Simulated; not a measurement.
`CC(F)CCl` + SiH₄ → `CC([SiH3])CCl` + H–F  (formal exchange of groups at a C–F bond)

Program: an electronic-structure code. Geometries: PBE0-D4/def2-TZVP. ΔE: electronic, gas phase. CCSD(T)/CBS adds triple-zeta CCSD(T) − MP2 to the extrapolated MP2 energy (def2 sets, frozen cores). This one scheme is used for every species. Functionals use def2-TZVPP. Each species was taken in one conformer, which may not be the lowest.

(1) Is it downhill or uphill in electronic energy at CCSD(T)/CBS, and by how much? (An estimate is asked.)

(2) What do these levels give: r2SCAN-D4, ωB97X-V, ωB97M-V, PBE, PBE0, HF/def2-TZVPP, MP2/def2-TZVPP, SCS-MP2/def2-TZVPP, CCSD/def2-TZVPP, HF/def2-QZVPP, MP2/def2-QZVPP, MP2/CBS(def2)? (Estimate.)

Largest T1 diagnostic among the species: 0.011.

Answers

(1) The calculation gave: Downhill: ΔE = -59.7 kJ/mol.

(2) The program gave: r2SCAN-D4 -45.6, ωB97X-V -41.3, ωB97M-V -47.4, PBE -43.8, PBE0 -46.9, HF/def2-TZVPP -20.2, MP2/def2-TZVPP -67.9, SCS-MP2/def2-TZVPP -54.5, CCSD/def2-TZVPP -50.2, HF/def2-QZVPP -20.9, MP2/def2-QZVPP -71.5, MP2/CBS(def2) -73.8 kJ/mol.

In def2-TZVPP, CCSD(T) changes the Hartree–Fock value by −33.6 kJ/mol (the triples alone add −3.7 kJ/mol) and MP2 changes it by −47.7 kJ/mol. The D4 term adds −12.9 kJ/mol with B3LYP and −7.2 kJ/mol with PBE0; it sums over pairs of atoms, weighted by their polarisabilities, and B3LYP, whose exchange is more repulsive, gets the larger term.

B3LYP here is the variant with VWN-RPA as its local correlation; programs differ in this.

Wall times of runs on species here (2 to 14 atoms): B97M-V/def2-TZVPP single point (2 runs), 0.45 to 2 s each on 2 threads; wB97X-V/def2-TZVPP single point (4 runs), 0.4 to 9.5 s each on 2 to 4 threads; CCSD(T)/def2-QZVPP single point (2 runs), 0.75 to 12 s each on 2 threads; CCSD(T)/def2-TZVPP single point (4 runs), 0.25 s to 11 min each on 2 to 4 threads. The processor was Arm Neoverse V2 (where recorded). Some hosts were shared, so the times are rough. The program was a development build.
